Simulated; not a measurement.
Relaxation of C2H7FSi (intended: SMILES C[SiH](C)F; positions of C1 and Si2 exchanged; pre-relaxed with PBE0/def2-TZVP). Method: frozen-core MP2/def2-TZVP, restricted.

Input:
```yaml
crystal:
  periodic: [false, false, false]
  atoms:
    - { symbol: C, position_ang: [0.120894, 0.649016, -0.1753] }
    - { symbol: Si, position_ang: [-1.44013, -0.395845, 0.129713] }
    - { symbol: C, position_ang: [1.417946, -0.114953, -0.058206] }
    - { symbol: F, position_ang: [0.122727, 1.694823, 0.759137] }
    - { symbol: H, position_ang: [-1.360453, -1.022594, 1.47451] }
    - { symbol: H, position_ang: [-1.514278, -1.461135, -0.90705] }
    - { symbol: H, position_ang: [-2.649122, 0.461218, 0.042186] }
    - { symbol: H, position_ang: [0.055727, 1.119222, -1.164356] }
    - { symbol: H, position_ang: [1.512927, -0.584351, 0.923494] }
    - { symbol: H, position_ang: [2.270224, 0.553122, -0.205106] }
    - { symbol: H, position_ang: [1.463539, -0.898623, -0.818921] }
basis:
  gaussian: { orbitals: def2-TZVP }
correlation:
  method: mp2
scf:
  omitted_lower_state_checks: [cluster_reference, increment]
magnetization:
  spin_polarized: false
relax:
  f_tol: 0.004
  max_steps: 150
  escape_saddle: false
```

Output:

```
[...]
these checks for a lower state are left out or cut short: cluster_reference, increment
integrals: 0.22 GiB planned
1296 factors; integrals over basis functions are off by at most 3.7e-4 eV
mean field: 0.67 GiB planned
mean field evaluation 1: about -12738.8546 eV, gradient 3.0e1 eV
mean field evaluation 2: about -12739.1383 eV, gradient 3.0e1 eV
mean field evaluation 4: about -12741.7559 eV, gradient 3.9e0 eV
mean field evaluation 8: about -12741.8057 eV, gradient 2.2e-1 eV
mean field -12741.80593085 eV, -468.2527312526 hartree, gradient 2.5e-6 eV, S^2 0.000000; 0 other end points of the search recorded, 0 dependent functions left out
8 core orbitals not correlated
reference -12741.80593085 eV, -468.2527312526 hartree; 13, 13 occupied and 151, 151 virtual orbitals, 1296 factors
densities: 0.63 GiB planned
second order -19.23282238 eV of doubles, -0.00000000 eV of singles
the calculation of the forces begins
mean field evaluation 16: about -12741.4776 eV, gradient 1.6e0 eV
relax step   1: F+E_penalty+E_count = -12761.03875323 eV  Δ(F+E_penalty+E_count) = +0.000e0 eV  max|allowed force component| = 2.449e-1 eV/Å  Δτ_max = 0.0000 Å  (53 SCF iters, accepted)
these checks for a lower state are left out or cut short: starts, cluster_reference, orbital_swaps, neighbouring_geometries, increment
integrals: 0.22 GiB planned
1296 factors; integrals over basis functions are off by at most 3.6e-4 eV
mean field: 0.67 GiB planned
mean field -12741.80705317 eV, -468.2527724970 hartree, gradient 6.6e-6 eV, S^2 0.000000; 0 other end points of the search recorded, 0 dependent functions left out
8 core orbitals not correlated
reference -12741.80705317 eV, -468.2527724970 hartree; 13, 13 occupied and 151, 151 virtual orbitals, 1296 factors
densities: 0.63 GiB planned
second order -19.23485964 eV of doubles, -0.00000000 eV of singles
the calculation of the forces begins
relax step   2: F+E_penalty+E_count = -12761.04191281 eV  Δ(F+E_penalty+E_count) = -3.160e-3 eV  max|allowed force component| = 1.295e-1 eV/Å  Δτ_max = 0.0104 Å  (52 SCF iters, accepted)
these checks for a lower state are left out or cut short: starts, cluster_reference, orbital_swaps, neighbouring_geometries, increment
integrals: 0.22 GiB planned
1296 factors; integrals over basis functions are off by at most 3.6e-4 eV
mean field: 0.67 GiB planned
mean field evaluation 32: about -12741.8046 eV, gradient 3.6e-3 eV
mean field -12741.80459850 eV, -468.2526822896 hartree, gradient 6.6e-6 eV, S^2 0.000000; 0 other end points of the search recorded, 0 dependent functions left out
8 core orbitals not correlated
reference -12741.80459850 eV, -468.2526822896 hartree; 13, 13 occupied and 151, 151 virtual orbitals, 1296 factors
densities: 0.63 GiB planned
second order -19.23802217 eV of doubles, -0.00000000 eV of singles
the calculation of the forces begins
relax step   3: F+E_penalty+E_count = -12761.04262067 eV  Δ(F+E_penalty+E_count) = -7.079e-4 eV  max|allowed force component| = 2.198e-2 eV/Å  Δτ_max = 0.0082 Å  (52 SCF iters, accepted)
these checks for a lower state are left out or cut short: starts, cluster_reference, orbital_swaps, neighbouring_geometries, increment
integrals: 0.22 GiB planned
1296 factors; integrals over basis functions are off by at most 3.6e-4 eV
mean field: 0.67 GiB planned
mean field -12741.80407222 eV, -468.2526629490 hartree, gradient 6.7e-6 eV, S^2 0.000000; 0 other end points of the search recorded, 0 dependent functions left out
8 core orbitals not correlated
reference -12741.80407222 eV, -468.2526629490 hartree; 13, 13 occupied and 151, 151 virtual orbitals, 1296 factors
densities: 0.63 GiB planned
second order -19.23860971 eV of doubles, -0.00000000 eV of singles
the calculation of the forces begins
relax step   4: F+E_penalty+E_count = -12761.04268193 eV  Δ(F+E_penalty+E_count) = -6.126e-5 eV  max|allowed force component| = 9.631e-3 eV/Å  Δτ_max = 0.0045 Å  (52 SCF iters, accepted)
these checks for a lower state are left out or cut short: starts, cluster_reference, orbital_swaps, neighbouring_geometries, increment
integrals: 0.22 GiB planned
1296 factors; integrals over basis functions are off by at most 3.6e-4 eV
mean field: 0.67 GiB planned
mean field -12741.80388184 eV, -468.2526559526 hartree, gradient 6.7e-6 eV, S^2 0.000000; 0 other end points of the search recorded, 0 dependent functions left out
8 core orbitals not correlated
reference -12741.80388184 eV, -468.2526559526 hartree; 13, 13 occupied and 151, 151 virtual orbitals, 1296 factors
densities: 0.63 GiB planned
second order -19.23881480 eV of doubles, -0.00000000 eV of singles
the calculation of the forces begins
relax step   5: F+E_penalty+E_count = -12761.04269664 eV  Δ(F+E_penalty+E_count) = -1.471e-5 eV  max|allowed force component| = 2.855e-3 eV/Å  Δτ_max = 0.0028 Å  (52 SCF iters, accepted)
these checks for a lower state are left out or cut short: cluster_reference, increment
integrals: 0.22 GiB planned
1296 factors; integrals over basis functions are off by at most 3.6e-4 eV
mean field: 0.67 GiB planned
mean field evaluation 64: about -12741.7993 eV, gradient 1.6e0 eV
mean field -12741.80388184 eV, -468.2526559526 hartree, gradient 6.7e-6 eV, S^2 0.000000; 1 other end points of the search recorded, 0 dependent functions left out
8 core orbitals not correlated
reference -12741.80388184 eV, -468.2526559526 hartree; 13, 13 occupied and 151, 151 virtual orbitals, 1296 factors
densities: 0.63 GiB planned
second order -19.23881480 eV of doubles, -0.00000000 eV of singles
the calculation of the forces begins
Total energy: -12761.04269664 eV, -468.9596693561 hartree
Atom 0 at     0.116201     0.648340    -0.185293 Å, force     0.002209     0.002500     0.001741 eV/Å
Atom 1 at    -1.441382    -0.396584     0.127353 Å, force    -0.000564    -0.000488     0.001336 eV/Å
Atom 2 at     1.414874    -0.118443    -0.059631 Å, force    -0.002634     0.001254    -0.001193 eV/Å
Atom 3 at     0.116973     1.691763     0.766397 Å, force    -0.001224    -0.002855    -0.000944 eV/Å
Atom 4 at    -1.340715    -1.008844     1.468703 Å, force     0.000044     0.000140     0.000394 eV/Å
Atom 5 at    -1.512236    -1.461186    -0.899303 Å, force     0.000140     0.000451     0.000044 eV/Å
Atom 6 at    -2.645974     0.453547     0.045237 Å, force    -0.000020     0.000405    -0.000704 eV/Å
Atom 7 at     0.063294     1.129910    -1.167459 Å, force     0.000113    -0.000636    -0.001126 eV/Å
Atom 8 at     1.497805    -0.586735     0.922166 Å, force     0.000718    -0.000631     0.000164 eV/Å
Atom 9 at     2.267322     0.548593    -0.197527 Å, force     0.000624    -0.000185     0.000314 eV/Å
Atom 10 at     1.463837    -0.900460    -0.820542 Å, force     0.000595     0.000046    -0.000026 eV/Å
Dipole moment:     0.081357    -0.247285    -0.252330 e Å
Checks for a lower state left out: cluster_reference, increment
```

Vibrations at the relaxed geometry, end of the output:

```
Atom 3 at     0.116973     1.691763     0.766397 Å, force    -0.001224    -0.002855    -0.000943 eV/Å
Atom 4 at    -1.340715    -1.008844     1.468703 Å, force     0.000043     0.000140     0.000393 eV/Å
Atom 5 at    -1.512236    -1.461186    -0.899303 Å, force     0.000138     0.000453     0.000046 eV/Å
Atom 6 at    -2.645974     0.453547     0.045237 Å, force    -0.000020     0.000405    -0.000704 eV/Å
Atom 7 at     0.063294     1.129910    -1.167459 Å, force     0.000113    -0.000636    -0.001126 eV/Å
Atom 8 at     1.497805    -0.586735     0.922166 Å, force     0.000718    -0.000631     0.000164 eV/Å
Atom 9 at     2.267322     0.548593    -0.197527 Å, force     0.000625    -0.000184     0.000314 eV/Å
Atom 10 at     1.463837    -0.900460    -0.820542 Å, force     0.000595     0.000048    -0.000025 eV/Å
Dipole moment:     0.081357    -0.247285    -0.252330 e Å
Vibrations: 142.24 206.92 237.46 282.14 397.50 581.54 639.74 729.74 904.52 949.89 971.13 975.43 1014.08 1090.13 1150.46 1300.73 1352.28 1415.18 1497.80 1520.16 2285.40 2300.33 2309.34 3065.94 3073.17 3158.65 3163.53 cm⁻¹, zero-point energy 2.276067 eV
Checks for a lower state left out: cluster_reference, increment
```

Outcome: it keeps the bonding that the shown geometry already has, which is not the intended one, SMILES C[C@H](F)[SiH3]; minimum. Another start of this set ends 3.13 eV lower at this level (the intended structure, SMILES C[SiH](C)F; Cs). Bonds are judged by distance (1.2 times the sum of covalent radii, 1.32 for bridging hydrogen, 1.5 where pieces are held stiffly; atoms across a flat four-ring of two O, N, S or halogen bridges, and doubly bridged s-block atoms, are not joined).
